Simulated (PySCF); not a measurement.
Match each property card to its molecule.

Structures:
1. `[SiH2]O[SiH](O[SiH3])O[SiH3]` [radical]
2. `COC[P@H+](C)C1CC1`
3. `C=C/C=C\CC=C`
4. `CC(C)Cl`
5. `Cc1nccnc1[O][GeH3]`

Card P (geometry PBE0-D3(BJ)/def2-SVP):
* Rotational constants A, B, C: 3.495, 0.861, 0.734 GHz
* Static isotropic polarisability (CAM-B3LYP/def2-SVPD): 93.3 au
* Lowest singlet excitation (TDDFT CAM-B3LYP/def2-SVPD): 7.43 eV (167 nm, f = 0.004)
* Vertical ionisation energy (ΔSCF CAM-B3LYP/def2-SVPD): 14.27 eV
* HOMO energy (CAM-B3LYP/def2-SVPD): -13.40 eV

Card Q (geometry PBE0-D3(BJ)/def2-SVP):
* Rotational constants A, B, C: 1.102, 0.966, 0.663 GHz
* Largest isotropic hyperfine couplings (means over sets of like nuclei) (unrestricted B3LYP/IGLO-III on O Si, pcH-1 on H, mean-field spin–orbit): 29Si -645.2, 1H +105.1 (×2), 17O -22.9, 29Si +1.1, 29Si -1.0 (×2) MHz
* Dipole moment (PBE0-D3(BJ)/def2-SVP): 1.00 D
* Isotropic g value (unrestricted B3LYP/IGLO-III on O Si, pcH-1 on H, mean-field spin–orbit): 2.00236

Card R (geometry PBE0-D3(BJ)/def2-SVP):
- Rotational constants A, B, C: 8.077, 4.575, 3.211 GHz
- Static isotropic polarisability (CAM-B3LYP/def2-SVPD): 53.4 au
- Core binding energies (ΔSCF SCAN, pcX-2 on the ionised atom, pcseg-1 elsewhere, spin-free X2C, 2p3/2 from a spin–orbit splitting computed afterwards within the 2p shell): Cl2p3/2 205.6, C1s 291.1 (×2), C1s 292.4, Cl1s 2828.2 eV
- HOMO energy (CAM-B3LYP/def2-SVPD): -9.76 eV
- Point group: Cs
- Vertical ionisation energy (ΔSCF CAM-B3LYP/def2-SVPD): 10.91 eV
- Dipole moment (CAM-B3LYP/def2-SVPD): 2.28 D

Card S (geometry PBE0-D3(BJ)/def2-SVP):
- Rotational constants A, B, C: 2.458, 0.692, 0.546 GHz
- Static isotropic polarisability (CAM-B3LYP/def2-SVPD): 106.5 au
- HOMO energy (CAM-B3LYP/def2-SVPD): -8.11 eV
- Point group: Cs
- Lowest singlet excitation (TDDFT CAM-B3LYP/def2-SVPD): 4.57 eV (272 nm, f = 0.004)

Card T (geometry PBE0-D3(BJ)/def2-SVP):
- Rotational constants A, B, C: 9.255, 1.029, 0.982 GHz
- Static isotropic polarisability (CAM-B3LYP/def2-SVPD): 95.3 au
- Dipole moment (CAM-B3LYP/def2-SVPD): 0.16 D
- Point group: C1
- Lowest singlet excitation (TDDFT CAM-B3LYP/def2-SVPD): 5.58 eV (222 nm, f = 0.886)
- Strongest line among the 10 lowest singlet transitions (TDDFT CAM-B3LYP/def2-SVPD): S1 at 5.58 eV (222 nm, f = 0.886)

All species are isolated and taken at one optimised geometry, non-relativistic unless stated. Electronic properties by PySCF. Hyperfine couplings of like nuclei are means over topologically equivalent atoms, whose single values can differ widely in one geometry.

Task: Which card belongs to which structure?

Result: P = 2, Q = 1, R = 4, S = 5, T = 3. What ties each card to its structure:
- 1 (card Q), H9O3Si4, monoisotopic mass 169.0 u, 7 heavy atoms: an asymmetric top with C = 0.663 GHz; dipole 1.00 D; an open shell with its largest isotropic coupling to 29Si.
- 2 (card P), [C6H14OP]+, monoisotopic mass 133.1 u, 8 heavy atoms: a HOMO at -13.40 eV for the only species of charge +1; an asymmetric top with C = 0.734 GHz; polarisability 93.3 au for 72 electrons.
- 3 (card T), C7H10, monoisotopic mass 94.1 u, 7 heavy atoms: an asymmetric top with C = 0.982 GHz; polarisability 95.3 au for 52 electrons; dipole 0.16 D.
- 4 (card R), C3H7Cl, monoisotopic mass 78.0 u, 4 heavy atoms: core lines of C and Cl; an asymmetric top with C = 3.211 GHz, the highest such constant on the cards; polarisability 53.4 au for 42 electrons, the smallest shown; dipole 2.28 D.
- 5 (card S), C5H8GeN2O, monoisotopic mass 186.0 u, 9 heavy atoms: an asymmetric top with C = 0.546 GHz, the lowest such constant on the cards; polarisability 106.5 au for 92 electrons, the largest shown.

Time and hardware: 11 timed runs behind this (inputs of 11 to 22 atoms) took 18 s to 9.1 min of wall time each (median 1.9 min), on one thread of Arm Neoverse V1 (where recorded). For example: TDDFT CAM-B3LYP/def2-SVPD (4 runs), 57 s to 6.7 min each; PBE0-D3(BJ)/def2-SVP geometry optimisation (5 runs), 18 s to 9.1 min each. The times give a sense of scale, and aren't a controlled comparison. Some hosts were shared with other jobs.
